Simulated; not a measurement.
(Me)3Zr-O-SiH3 (C₃H₁₂OSiZr). Charge 0, multiplicity 1. Geometry PBE0-D4/def2-SVP, basis def2-TZVP.

```xyz
18

Zr    0.249    0.018   -0.297
C     1.613    1.733    0.054
C     1.485   -1.814   -0.500
C    -0.810    0.382   -2.213
O    -1.011   -0.145    1.165
Si   -2.087   -0.283    2.423
H     1.084    2.646    0.384
H     2.148    1.983   -0.883
H     2.378    1.499    0.817
H     1.147   -2.422   -1.360
H     1.481   -2.467    0.390
H     2.536   -1.527   -0.696
H    -0.231   -0.045   -3.054
H    -1.825   -0.052   -2.257
H    -0.907    1.468   -2.399
H    -2.876    0.979    2.559
H    -3.024   -1.418    2.169
H    -1.350   -0.536    3.698
```

```tsv
run	HOMO (eV)	LUMO (eV)
A	-6.11	-1.76
B	-6.21	-1.99
C	-7.42	-0.79
D	-6.39	-1.50
```

In the def2 sets Zr takes a core potential; there is no spin–orbit coupling.

Problem. The runs used LDA (SPW92), PBE, PBE0, r2SCAN. Estimate which is which.

Solution. A PBE (0 % exact exchange); B LDA (SPW92) (0 % exact exchange); C PBE0 (25 % exact exchange); D r2SCAN (0 % exact exchange). Exact exchange lowers occupied and raises empty levels; among semilocal functionals meta-GGAs tend to open the gap a little, and such runs are hard to tell apart. The gap grows from 4.22 eV (LDA (SPW92)) to 6.64 eV (PBE0).

Timing: 4 timed runs behind this (inputs of 18 atoms) took 1.9 to 7.5 s of wall time each, on 4 threads of Arm Neoverse V2. Of these: PBE0-D4/def2-TZVP single point, 4.7 s. Launch command: `dft run in.yaml --threads 4 --pin off --events-out ev --progress --plain --max-ram 4787MiB`. The hosts were shared, and the program was a development build.
